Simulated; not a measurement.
Pu XXXVI, configuration [Ar] 3d10 4s2 4p4 4d10 4f13 5f2 (not the ground configuration). Method: scalar-relativistic Kohn-Sham, MS2 meta-GGA, spin-unpolarised, spherical densities, finite nucleus; meta-GGA in the generalised Kohn-Sham scheme; Fermi nuclear charge, rms radius 5.8948 fm; computed with a radial shooting solver on a logarithmic mesh with Libxc functionals.

Local quantities along the radius. ELF = 1/(1 + alpha^2) is the electron localisation function; alpha = (tau - tau_W)/tau_unif compares the Pauli kinetic energy density with that of the uniform gas; -r V(r) is the screened charge that the Kohn-Sham potential presents (atomic units); s = |grad rho|/(2 (3 pi^2)^(1/3) rho^(4/3)) is the reduced gradient. tau is taken from the large components.

r (bohr)     ELF    alpha  -r V(r)       s
0.0009054  1.000  0.01930    93.48  0.9836
0.001179   1.000  0.02194    93.30  0.8702
0.001535   0.999  0.02571    93.08  0.7840
0.001999   0.999  0.03128    92.79  0.7217
0.002603   0.998  0.03988    92.41  0.6809
0.003362   0.997  0.05337    91.95  0.6605
0.004378   0.994  0.07735    91.35  0.6586
0.005701   0.985   0.1222    90.60  0.6758
0.007423   0.957   0.2130    89.68  0.7096
0.009666   0.858   0.4068    88.46  0.7471
0.01259    0.612   0.7965    86.63  0.7437
0.01639    0.369    1.306    84.99  0.6196
0.02134    0.357    1.342    82.77  0.3958
0.02779    0.559   0.8881    80.18  0.2817
0.03618    0.732   0.6055    77.23  0.3280
0.04712    0.701   0.6535    73.47  0.4355
0.06135    0.453    1.099    69.36  0.4614
0.07925    0.368    1.311    64.94  0.2813
0.1032     0.602   0.8123    60.17  0.2195
0.1344     0.681   0.6843    55.10  0.3625
0.175      0.414    1.191    50.02  0.4337
0.2278     0.390    1.250    45.31  0.2168
0.2967     0.656   0.7249    41.52  0.2777
0.3863     0.640   0.7499    38.42  0.5670
0.503      0.273    1.632    36.82   1.044
0.655      0.041    4.863    35.99   1.335
0.8529     0.020    6.969    35.63   1.796
1.111      0.004    15.68    35.44   4.514
1.446      0.000    88.67    35.22   16.63
1.883      0.000     1537    35.05   100.5

On this mesh the ELF has minima near r = 0.019, 0.070, 0.20 bohr, which separate the shells, and maxima near 0.041 (0.75), 0.12 (0.69), 0.34 (0.69).

Time and hardware: the calculation behind this took 0.11 s of wall time on one thread (processor not recorded).
